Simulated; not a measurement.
C3H8Si2 can be A, `C=C1C[SiH]1[SiH3]`, or B, `C#C[SiH2]C[SiH3]`.

Program: an electronic-structure code. Geometries: PBE0-D4/def2-TZVP. ΔE: electronic, gas phase. CCSD(T)/CBS adds triple-zeta CCSD(T) − MP2 to the extrapolated MP2 energy (def2 sets, frozen cores). Functionals use def2-TZVPP. One conformer a species, not always the lowest.

**Question.** Which isomer does CCSD(T)/CBS put lower? Give the gap. (An estimate is asked.)

**Answer.** The calculation gave: B, by 82.1 kJ/mol.

**Question.** Give E(B) − E(A) in kJ/mol with CCSD(T)/def2-TZVPP, HF/def2-TZVPP, PBE0-D4, B2PLYP, ωB97M-V, r2SCAN-D4, MP2/def2-TZVPP. (Best estimate.)

**Answer.** The calculation gave: CCSD(T)/def2-TZVPP -81.3, HF/def2-TZVPP -114.0, PBE0-D4 -41.4, B2PLYP -82.2, ωB97M-V -76.5, r2SCAN-D4 -53.9, MP2/def2-TZVPP -91.2. None reverses the order clearly.

Largest T1 diagnostic: 0.013.

From PBE to PBE0 (25 % exact exchange), in def2-TZVPP and without D4, E(B) − E(A) moves by −8.4 kJ/mol. In def2-TZVPP, CCSD(T) changes the Hartree–Fock value by +32.7 kJ/mol (the triples alone add +4.8 kJ/mol) and MP2 changes it by +22.8 kJ/mol.

Wall times of runs on species here (13 atoms): PBE0-D4/def2-TZVPP single point (2 runs), 2.1 to 3.7 s each; CCSD(T)/def2-TZVPP single point (2 runs), 57 s to 3.5 min each. They ran on 4 threads of Arm Neoverse V1 (where recorded). Some hosts were shared, and the program was a development build.
